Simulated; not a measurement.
`BC[SiH2]CC` + `[SiH3]S` → `BC[SiH2]S[SiH3]` + ethane  (ligand exchange at the Si–C bond)

Calculated with an electronic-structure code (gas phase, PBE0-D4/def2-TZVP geometries, no zero-point term in ΔE). CCSD(T)/CBS adds triple-zeta CCSD(T) − MP2 to the extrapolated MP2 energy (def2 sets, frozen cores). This one scheme is used for every species. DFT in def2-TZVPP. B3LYP here is the variant with VWN-RPA as its local correlation; programs differ in this. Each species was taken in one conformer, which may not be the lowest.

**Question.** Is it downhill or uphill in electronic energy at CCSD(T)/CBS, and by how much? (Best estimate.)

**Answer.** Computed: Downhill: ΔE = -74.1 kJ/mol.

**Question.** What do these levels give: r2SCAN-D4, B3LYP-D4, r2SCAN, PBE0, MP2/def2-TZVPP, CCSD/CBS(def2)? (Estimate.)

**Answer.** Computed: r2SCAN-D4 -76.9, B3LYP-D4 -73.6, r2SCAN -76.0, PBE0 -73.5, MP2/def2-TZVPP -77.6, CCSD/CBS(def2) -71.3 kJ/mol.

Largest T1 diagnostic among the species: 0.012.

The D4 term adds −8.9 kJ/mol with B3LYP and −4.5 kJ/mol with PBE0; it sums over pairs of atoms, weighted by their polarisabilities, and B3LYP, whose exchange is more repulsive, gets the larger term. In def2-TZVPP, CCSD(T) changes the Hartree–Fock value by −7.4 kJ/mol (the triples alone add −2.9 kJ/mol) and MP2 changes it by −14.0 kJ/mol.

Wall times of runs on species here (6 to 16 atoms): PBE0-D4/def2-TZVPP single point (4 runs), 0.65 to 6 s each; CCSD(T)/def2-TZVPP single point (4 runs), 6 s to 21 min each. They ran on 2 to 4 threads of Arm Neoverse V1 (where recorded). Some hosts were shared, and the program was a development build.
